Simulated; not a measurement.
Reactions of BBrFH3Si, SMILES `FB([SiH3])Br`.

Calculated with an electronic-structure code (gas phase, PBE0-D4/def2-TZVP geometries, no zero-point term in ΔE). CBS: MP2 limit from def2 TZ/QZ plus the TZ coupled-cluster correction, frozen cores. This one scheme is used for every species, atoms too. Functionals use def2-TZVPP. Open shells (•) are unrestricted, without spin–orbit coupling. Spin–orbit coupling would lower the free atoms: a little for B, F, Si; clearly for Br. def2 core potentials past Kr. Bonds to Br, In are less sure, by a few kJ/mol each and by 10 to 20 or more in all where they break to atoms, as the def2 sets lack core-valence functions. Scalar relativity is left out up to krypton. One conformer a species, not always the lowest.

| reaction | PBE0-D4 (eV) | CCSD(T)/CBS(def2) (eV) |
| --- | --- | --- |
| `FB([SiH3])Br` + `CB1CN1` → `CB1CN1[SiH3]` + `FBBr` | -0.83 | -0.95 |
| `FB([SiH3])Br` + `OCCO` → `OCCO[SiH3]` + `FBBr` | -0.96 | -1.11 |
| `FB([SiH3])Br` + `BN[SiH2]F` → `BN([SiH3])[SiH2]F` + `FBBr` | -0.48 | -0.61 |
| `FB([SiH3])Br` → B• + Br• + F• + 3 H• + Si• | 23.84 | 23.92 |
| `FB([SiH3])Br` + `[OH][In]([Cl])[Cl]` → `[SiH3][O][In]([Cl])[Cl]` + `FBBr` | -1.05 | -1.23 |
| `FB([SiH3])Br` + `C=N` → `C=NB(F)Br` + SiH₄ | -0.98 | -0.93 |
| `FB([SiH3])Br` + CH₃NH₂ → `CNB(F)[SiH3]` + HBr | -0.58 | -0.55 |
| `FB([SiH3])Br` + `O[SiH2]N[SiH3]` → `[SiH3]N[SiH2]O[SiH3]` + `FBBr` | -1.15 | -1.29 |
| `FB([SiH3])Br` + H₂ → `FB[SiH3]` + HBr | 0.80 | 0.80 |
| `FB([SiH3])Br` + CH₃OH → `COB(F)Br` + SiH₄ | -1.59 | -1.64 |

Largest T1 diagnostic: 0.014, for `[OH][In]([Cl])[Cl]`.

Wall-clock times of runs on species here (2 to 14 atoms): PBE0-D4/def2-TZVPP single point (22 runs), 0.05 to 5.5 s each on 2 to 4 threads, plus one NVIDIA H100 GPU for one of the runs; PBE0-D4/def2-TZVP vibrational analysis (15 runs), 0.15 s to 2.5 min each on 2 to 4 threads. They ran on various AMD EPYC, Arm Neoverse and Intel Xeon processors (where recorded). Some hosts and some GPUs were shared, and the program was a development build.
